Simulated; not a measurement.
Q: All-electron atom: Pa in [Rn] 5f2 6d1 7s2. All-electron calculation, scalar-relativistic Kohn-Sham, r2SCAN, spin-polarised, spherical densities, finite nucleus; open shells are filled with parallel spins first (spin-orbit coupling, left out, can overturn this in heavy ions); meta-GGA in the generalised Kohn-Sham scheme; Fermi nuclear charge, rms radius 5.6995 fm; hard spherical wall at 5 bohr. Program: a radial shooting solver on a logarithmic mesh with Libxc functionals. Some entries of the table are withheld. Estimate them.

orbital  occ.  eigenvalue (eV)  <r> (bohr)  <r^2> (bohr^2)
1s down     1        -113011.6     0.01388       0.0002702
1s up       1        -113011.6     0.01388       0.0002702
2s up       1        -21074.16     0.05826        0.004040
2s down     1        -21074.14     0.05826        0.004040
2p up       3        -17579.60     0.05413        0.003592
2p down     3        -17579.58     0.05413        0.003592
3s up       1        -5310.795      0.1502         0.02584
3s down     1        -5310.583      0.1502         0.02584
3p up       3        -4334.244      0.1542         0.02761
3p down     3        -4334.024      0.1542         0.02761
3d up       5        -3468.256      0.1403         0.02300
3d down     5        -3468.081      0.1403         0.02300
4s up       1        -1347.425      0.3258          0.1197
4s down     1        -1347.304      0.3259          0.1197
4p up       3        -1027.061      0.3502          0.1392
4p down     3        -1026.976      0.3502          0.1392
4d up       5        -697.2835      0.3641          0.1525
4d down     5        -697.1812      0.3641          0.1525
4f up       7        -346.5508      0.3624          0.1540
4f down     7        -346.3536      0.3624          0.1540
5s up       1        -293.5877      0.6845          0.5234
5s down     1        -292.8959      0.6837          0.5222
5p up       3        -195.6950      0.7696          0.6643
5p down     3        -194.7216      0.7684          0.6624
5d up       5         -90.0493      0.9086          0.9383
5d down     5         -88.7610      0.9068          0.9350
6s up       1         -42.2228       1.527           2.609
6s down     1         -40.7665       1.528           2.614
6p up       3         -19.0214       1.889           4.009
6p down     3         -17.5643       1.893           4.034
6d up       1           2.3573       2.604           7.440
5f up       2           2.3715       1.575           3.041
7s up       1           2.4090       3.012           9.829
7s down     1           3.4051       3.040           9.989
6d down     0           3.7330       2.629           7.582
5f down     0           4.0213       1.581           3.072
7p up       0          10.9997       3.109           10.65
7p down     0          11.9021       3.116           10.69
6f up       0          20.6812       3.017           10.27
6f down     0          21.9958       3.014           10.26
7d up       0          26.7084         (1)           10.11
7d down     0          28.0501         (2)           9.886

A: 
(1) 7d up <r> (bohr): 2.957
(2) 7d down <r> (bohr): 2.917

The calculation behind this needed 0.36 s of wall time on one thread (processor not recorded).
